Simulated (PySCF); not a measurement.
Molecule: `[SiH3]C#[C][GeH3]`, C2H6GeSi.

Mapped SMILES: `[SiH3:1][C:2]#[C:3][GeH3:4]`. Each H is labelled by its parent atom.

Geometry PBE0-D3(BJ)/def2-SVP throughout; GIAO in PySCF 2.14.0 with density-fitted response routines, gas phase, one conformer, non-relativistic; equivalent atoms averaged; basis pcSseg-2.

Q: How do the absolute shieldings σ depend on the functional? (ppm; last column core-seconds on shared hosts with different chips, so compare them loosely; the GGAs took longer than the global hybrids here, which isn't the general rule, and the cause wasn't traced)

A: 
```
functional                    kind    Si1    C3    C2     Ge4  H(Ge4)  H(Si1)  core-s
        HF            Hartree–Fock  470.1  70.3  72.9  1726.2   27.72   27.74      15
       LDA                     LDA  414.3  58.0  63.9  1540.1   26.18   26.33      24
       PBE                     GGA  428.3  62.5  67.9  1563.6   26.81   26.89      28
      BLYP                     GGA  418.1  59.5  64.7  1538.9   27.03   27.16      29
      BP86                     GGA  426.2  62.8  68.3  1551.9   26.82   26.95      29
      OPBE                     GGA  450.4  71.0  76.5  1588.4   26.92   26.97      29
       KT2                     GGA  452.1  74.3  78.3  1614.1   26.80   26.89      29
       KT3                     GGA  455.6  74.7  79.0  1610.0   27.17   27.23      35
     B97-D                     GGA  437.9  67.2  72.3  1554.9   27.03   27.23      28
     B3LYP           global hybrid  427.2  61.4  65.9  1577.0   27.13   27.25      22
      PBE0           global hybrid  439.3  64.8  69.4  1609.5   26.99   27.06      22
  mPW1PW91           global hybrid  437.4  64.3  68.9  1601.9   27.04   27.13      23
      WP04           global hybrid  420.3  58.6  63.5  1538.7   27.80   27.99      27
     B97-2           global hybrid  443.8  67.5  72.1  1599.4   27.13   27.25      26
 BHandHLYP           global hybrid  441.7  64.3  67.9  1634.0   27.32   27.42      26
 CAM-B3LYP  range-separated hybrid  430.3  62.2  66.2  1593.9   27.12   27.24      39
   wB97X-D  range-separated hybrid  437.8  64.8  69.1  1600.6   27.17   27.24      37
   LC-wPBE  range-separated hybrid  440.7  63.9  68.0  1612.8   27.21   27.30      46
```

Q: Which nucleus moves most, in ppm?

A: Ge4 (germanium bonded to C, 3 H): from 1538.7 ppm with WP04 to 1726.2 ppm with HF. The smallest spread is 1.62 ppm, at H(Ge4). Proton shifts span only some 12 ppm, so a few tenths of a ppm matter as much there as several ppm in carbon.

Relativistic effects, spin–orbit coupling among them, are left out; they matter for Ge and for the light atoms bonded to it.

Hardware used for the timed runs behind this: one thread of Arm Neoverse V1 (where recorded). Some machines were shared with other jobs.
